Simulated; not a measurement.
Reactions of C$_{2}$H$_{7}$BSe, SMILES `B[Se]CC`.

Program: an electronic-structure code. Geometries: PBE0-D4/def2-TZVP. ΔE: electronic, gas phase. CCSD(T)/CBS adds triple-zeta CCSD(T) − MP2 to the extrapolated MP2 energy (def2 sets, frozen cores). This one scheme is used for every species, atoms too. Functionals use def2-TZVPP. No spin–orbit coupling; open shells (•) take unrestricted orbitals. Spin–orbit coupling would lower the free atoms: a little for B, C; clearly for Se. Bonds to Sc, Se are less sure, by a few kJ/mol each and by 10 to 20 or more in all where they break to atoms, as the def2 sets lack core-valence functions. Scalar relativity is left out up to krypton. One conformer a species, not always the lowest. Close contacts that the SMILES don't draw, and that count in the energies: Se···B 2.35 Å in `CBC[SeH]`.

```
                                                                                                                               reaction  ωB97M-V (kJ/mol)  CCSD/CBS(def2) (kJ/mol)
`B[Se]CC` + `[CH3][Sc]1234([OH])[C@H]5[C@@H]1[C@@H]2[C@@H]3[C@H]54` → `B[SeH]` + `CC[C@]12[C@H]3[C@H]4[C@H]5[C@@H]1[Sc]4532([CH3])[OH]`               -10                      -11
                                                                                   `B[Se]CC` + `CCN[SiH3]` → `BN([SiH3])CC` + `CC[SeH]`               -50                      -45
                                                                                          `B[Se]CC` + `F[SiH3]` → `B[Se][SiH2]F` + `CC`               -98                      -97
                                                                                               `B[Se]CC` + `CNC` → `BN(C)C` + `CC[SeH]`               -67                      -62
                                                                                `B[Se]CC` + `NC(O)S[SiH3]` → `B[Se]C(N)O` + `CCS[SiH3]`                12                       13
                                                                       `B[Se]CC` + `CC(=O)C(C)C(C)=O` → `CCCC(C(C)=O)C(C)=O` + `B[SeH]`                 2                        4
                                                                                                     `B[Se]CC` → B• + 2 C• + 7 H• + Se•              3960                     3909
                                                                                                      `B[Se]CC` + CH₄ → `CC[Se]C` + BH₃               154                      153
                                                                                                                 `B[Se]CC` → `CBC[SeH]`                16                       25
                                                                                    `B[Se]CC` + `CBS[SiH2]C` → `CC[Se][SiH2]C` + `BSBC`                21                       20
```

(1) Give the CCSD(T)/CBS values in the same order. (Best estimate.)

Largest T1 diagnostic: 0.014, for `CC(=O)C(C)C(C)=O`.

## Answers

(1) The calculation gave: -12, -45, -96, -61, 12, 5, 3959, 157, 24, 22 kJ/mol.

Wall-clock times of runs on species here (4 to 24 atoms): PBE0-D4/def2-TZVPP single point (24 runs), 0.25 to 14 s each on 2 to 4 threads, plus one NVIDIA H100 GPU for 5 of the runs; B97M-V/def2-TZVPP single point (18 runs), 1 to 22 s each on 2 to 4 threads, plus one NVIDIA H100 GPU for 3 of the runs; wB97M-V/def2-TZVPP single point (24 runs), 0.9 to 26 s each on 2 to 4 threads, plus one NVIDIA H100 GPU for 5 of the runs; PBE0-D4/def2-TZVP relaxation (24 runs), 0.85 s to 3.2 min each on 2 to 4 threads, plus one NVIDIA H100 GPU for 5 of the runs; CCSD(T)/def2-TZVPP single point (24 runs), 0.55 s to 24 min each on 2 to 4 threads, plus one NVIDIA H100 GPU for 6 of the runs; PBE0-D4/def2-TZVP vibrational analysis (15 runs), 1.7 s to 7.2 min each on 2 to 4 threads. They ran on various AMD EPYC, Arm Neoverse and Intel Xeon processors (where recorded). Some hosts and some GPUs were shared, so the times are rough. The program was a development build.
